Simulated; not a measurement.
Reactions of CH$_{2}$ClNOSi, SMILES `O=C=N[SiH2]Cl`.

Isolated molecules relaxed with PBE0-D4/def2-TZVP; ΔE leaves out vibrations. CBS: MP2 limit from def2 TZ/QZ plus the TZ coupled-cluster correction, frozen cores. Small cases extrapolate CCSD(T) itself. DFT in def2-TZVPP. B3LYP here is the variant with VWN-RPA as its local correlation; programs differ in this. Open shells (•) are unrestricted, without spin–orbit coupling. Spin–orbit coupling would lower the free atoms: a little for Cl. Each species was taken in one conformer, which may not be the lowest.

```tsv
reaction	B2PLYP (eV)	B3LYP-D4 (eV)	CCSD(T)/CBS(def2) (eV)
`O=C=N[SiH2]Cl` + `N=C=O` → `O=C=N[SiH2]N=C=O` + HCl	0.03	0.03	0.04
`O=C=N[SiH2]Cl` → Cl• + `O=C=N[SiH2]`•	4.77	4.72	4.99
`O=C=N[SiH2]Cl` + `N[SiH](O)O` → `O[SiH](O)N[SiH2]Cl` + `N=C=O`	0.27	0.21	0.21
`O=C=N[SiH2]Cl` + H–F → `O=C=N[SiH2]F` + HCl	-0.50	-0.47	-0.43
`O=C=N[SiH2]Cl` + `O[SiH](O)S` → `O[SiH](O)S[SiH2]Cl` + `N=C=O`	0.32	0.26	0.24
`O=C=N[SiH2]Cl` + H₂ → `O=C=N[SiH3]` + HCl	0.81	0.84	0.85
`O=C=N[SiH2]Cl` → `N=C=O` + `[SiH]Cl`	2.95	2.92	3.05
`O=C=N[SiH2]Cl` + `BN` → `BN[SiH2]Cl` + `N=C=O`	0.49	0.48	0.44
`O=C=N[SiH2]Cl` + `C=CN[SiH2]Cl` → `C=CN([SiH2]Cl)[SiH2]Cl` + `N=C=O`	0.49	0.41	0.36
`O=C=N[SiH2]Cl` + H₂O → `O=C=N[SiH2]O` + HCl	-0.07	-0.05	-0.01
```

Largest T1 diagnostic: 0.018, for `O=C=N[SiH2]`•.

Extrapolated directly: `O=C=N[SiH2]Cl` → `N=C=O` + `[SiH]Cl`.

Wall times of runs on species here: PBE0-D4/def2-TZVP vibrational analysis (19 runs), 0.15 s to 4.2 min each. They ran on 2 to 4 threads of various AMD EPYC, Arm Neoverse and Intel Xeon processors (where recorded), plus one NVIDIA H100 GPU for 2 of the runs. Some shared hosts and GPUs; development build.
